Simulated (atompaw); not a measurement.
**Pseudopotential generation for Sn (Z = 50): PAW (atompaw), PBE, scalar-relativistic.**

* Element: Sn (Z = 50)
* Generator: atompaw 4.2.0.5
* Type: PAW
* Functional: PBE
* Relativity: scalar-relativistic
* Frozen core: [Kr]
* Valence charge: 14
* Reference configuration: 4d10 5s2 5p2
* Partial waves: 5s (bound): rc 1.75 bohr; 5s channel at 0.15 Ry: rc 2.10 bohr; 5p (bound): rc 2.10 bohr; 5p channel at 2.85 Ry: rc 2.10 bohr; 4d (bound): rc 1.30 bohr; 4d channel at -1.5 Ry: rc 2.10 bohr
* Local potential: ultrasoft scheme with l = 3 at 0.5 Ry, radius 1.70 bohr
* Core correction: smooth core density matched at 1.90 bohr
* Augmentation charge: sinc compensation charge, radius 1.75 bohr; PAW radius 2.10 bohr; waves and projectors: custom polynom2 7 10 vanderbiltortho

Does the generator finish with these settings?

No. atompaw 4.2.0.5 stopped with "atompaw: The overlap operator has at least one negative eigenvalue!": the overlap operator built from these waves and projectors is not positive definite.

Cost: the atompaw run behind this lasted 3.5 s of wall time on one thread (processor not recorded).
